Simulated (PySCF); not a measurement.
**Au(I) with different ligands**

Computed with PySCF 2.14.0, B3LYP, def2-SVP on the ligands, density fitting, scalar-relativistic core potentials, no spin-orbit coupling, vacuum. The metal has def2-SVP with ECP60. Each complex is relaxed within the symmetry of a template of the same shape. Distances are means of the shortest metal–ligand contacts, charges and spins Mulliken's; removal energies are rigid, with the ligand's formal charge and no counterpoise, so too large; for an anion taken off a cation in vacuum most of it is the attraction of opposite charges, and multiply charged cations can part far more cheaply with an electron moved from ligand to metal.

| complex | point group | M–first ligand (Å) | charge on M (e) | HOMO–LUMO gap (eV) | removal of one first-named ligand (eV) | strongest infrared band, degenerate modes summed (cm⁻¹) | unstable modes (below −25 cm⁻¹) |
| --- | --- | --- | --- | --- | --- | --- | --- |
| [AuI2]− | D∞h | 2.649 | -0.12 | 5.02 | 2.87 | 195 | 0 |
| [Au(CN)2]− | D∞h | 2.020 | -0.19 | 6.86 | 4.54 | 2254 | 0 |
| [AuF2]− | D∞h | 1.971 | 0.02 | 6.22 | 5.54 | 578 | 0 |

A further member has point group D3d, M–first ligand (Å) 2.129, charge on M (e) -0.25, HOMO–LUMO gap (eV) 6.06, removal of one first-named ligand (eV) 4.40. Which complex is it?

[Au(CH3)2]−. Other answers can fit too; this one was computed.

One start shape was tried for each, so a minimum needn't be the lowest isomer.

Time and hardware: 15 timed runs behind this (inputs of 3 to 9 atoms) needed 0.3 to 30 s of wall time each (median 8.8 s), on 2 threads of various AMD EPYC, Arm Neoverse and Intel Xeon processors. The hosts were shared with other jobs.
